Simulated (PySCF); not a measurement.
MoCpCl2(PH3), C5H8Cl2MoP (quartet state).
Bonds: Mo1–C2, Mo1–C3, Mo1–C4, Mo1–C5, Mo1–C6, Mo1–Cl12, Mo1–Cl13, Mo1–P14, C2–C3, C2–C6, C3–C4, C4–C5, C5–C6. Hydrogens: H7 on C2; H8 on C3; H9 on C4; H10 on C5; H11 on C6; H15, H16, H17 on P14.

Level of theory: PBE0-D3(BJ)/def2-SVP geometry optimisation, gas phase, def2 core potentials past Kr (PySCF 2.14.0).

**Question.** List the bond lengths, angles and torsions at this level.

**Answer.** 
| bond | length (Å) |
| --- | --- |
| Mo1–C2, Mo1–C5, Mo1–C6 | 2.321 |
| Mo1–C3, Mo1–C4 | 2.331 |
| Mo1–Cl12 | 2.376 |
| Mo1–Cl13 | 2.367 |
| Mo1–P14 | 2.524 |
| C2–C3 | 1.429 |
| C2–C6 and 3 like bonds | 1.422 |
| C2–H7 and 4 like bonds | 1.089 |
| P14–H15, P14–H16, P14–H17 | 1.418 |

Bonds in one row agree within 0.01 Å and their mean is given. A selection of angles:
| angle | degrees |
| --- | --- |
| C2–Mo1–C3 | 35.8 |
| C2–Mo1–C4 | 59.3 |
| C2–Mo1–Cl12 | 122.3 |
| C2–Mo1–Cl13 | 139.9 |
| C2–Mo1–P14 | 101.1 |
| C3–Mo1–Cl12 | 155.6 |
| C3–Mo1–Cl13 | 104.8 |
| C3–Mo1–P14 | 109.9 |
| C4–Mo1–Cl12 | 135.8 |
| C4–Mo1–Cl13 | 92.7 |
| C4–Mo1–P14 | 142.9 |
| C5–Mo1–Cl12 | 102.8 |
| C5–Mo1–Cl13 | 114.9 |
| C5–Mo1–P14 | 159.2 |
| C6–Mo1–Cl12 | 96.2 |
| C6–Mo1–Cl13 | 150.1 |
| C6–Mo1–P14 | 124.0 |
| Cl12–Mo1–Cl13 | 97.8 |
| Cl12–Mo1–P14 | 81.1 |
| Cl13–Mo1–P14 | 84.4 |
| Mo1–C2–C3 | 72.7 |
| Mo1–C2–C6 | 72.4 |
| C3–C2–C6 | 108.3 |

Dihedral angles: C2–Mo1–C4–C3 -38° (synclinal); C2–Mo1–C5–C4 -79° (synclinal). The mirror-image conformer, all signs reversed, is as good.

P14 (phosphorus bonded to Mo and 3 H) is distorted tetrahedral (angles from 98.8° to 122.3°). Mo1 (molybdenum bonded to 5 C, 2 Cl and P) has angles from 35.4° to 159.2°.

Point group: C1 (no symmetry element, even within 0.4 Å). PBE0-D3(BJ)/def2-SVP frequencies: not computed here. ⟨S²⟩ = 3.771 (exact for a quartet: 3.75).

The run took 34 min wall on one thread of an AMD EPYC, no GPU, shared host with 64 logical CPUs at a one-minute load of 60, and the process peaked at 1.3 GiB of memory. That covers the optimisation of the geometry.
